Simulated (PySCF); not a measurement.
PySCF input for In(H)(Me)2(SH2) (C2H9InS), SMILES S.[CH3][InH][CH3] (of its parts, which are bonded in the computed structure), neutral, multiplicity 1, IEF-PCM-M06-2X/def2-SVP. The structure is a stationary point at PBE0-D3(BJ)/def2-SVP. The structure was generated by enumeration; whether it is a known compound was not checked. The def2 effective core potentials stand for the cores of In; spin–orbit coupling is left out.

```python
import numpy as np
from pyscf import gto, scf, dft
from pyscf.solvent import pcm

mol = gto.M(
    atom='''
    In   -0.08353970   -0.40255726   -0.46229849
    H    -1.21040832   -1.69459552   -0.12757742
    C     2.03934031   -0.72648353   -0.07462974
    H     2.19968308   -1.33069434    0.83144319
    H     2.57476469    0.22942220    0.03547079
    H     2.49695100   -1.26745390   -0.91825538
    C    -0.69733714    1.31254163   -1.65184507
    H    -1.71297429    1.63785681   -1.38192435
    H    -0.70320637    1.04494719   -2.72029958
    H    -0.00534173    2.15803714   -1.52055299
    S    -0.51532320    0.87907731    2.11646192
    H    -0.02411879   -0.15863013    2.82786873
    H     0.67124851    1.52483039    2.12191087
    ''',
    basis='def2-SVP',
    ecp={'In': 'def2-svp'},
    charge=0,
    spin=0,
    max_memory=1600,
    verbose=3,
)
mf = dft.RKS(mol, xc='m06-2x').density_fit(auxbasis='def2-universal-jkfit')
mf.grids.level = 4
mf.conv_tol = 1e-9
mf.max_cycle = 100
mf.kernel()
res = {}
for name, eps in {'water': 78.355, 'methanol': 32.613, 'chlorobenzene': 5.6968}.items():
    s = mf.PCM()
    s.with_solvent.method, s.with_solvent.eps, s.with_solvent.lebedev_order = 'IEF-PCM', eps, 29
    s.kernel(mf.make_rdm1())
    res[name] = (s.e_tot, eps, s.dip_moment(), s.mo_energy, s.converged)
    print(f'{name}: electrostatic solvation free energy {(s.e_tot - mf.e_tot) * 627.509474:.3f} kcal/mol')
```

Output:

```
converged SCF energy = -669.596417309372

WARN: PCM is an experimental feature. It is still in testing.
Features and APIs may be changed in the future.

converged SCF energy = -669.606823988785
Dipole moment(X, Y, Z, Debye):  1.62360,  1.35385,  2.91231
water: electrostatic solvation free energy -6.530 kcal/mol

WARN: PCM is an experimental feature. It is still in testing.
Features and APIs may be changed in the future.

converged SCF energy = -669.606514858358
Dipole moment(X, Y, Z, Debye):  1.59969,  1.34263,  2.89760
methanol: electrostatic solvation free energy -6.336 kcal/mol

WARN: PCM is an experimental feature. It is still in testing.
Features and APIs may be changed in the future.

converged SCF energy = -669.604280279476
Dipole moment(X, Y, Z, Debye):  1.44156,  1.26642,  2.79094
chlorobenzene: electrostatic solvation free energy -4.934 kcal/mol
```

Self-consistency was reached.
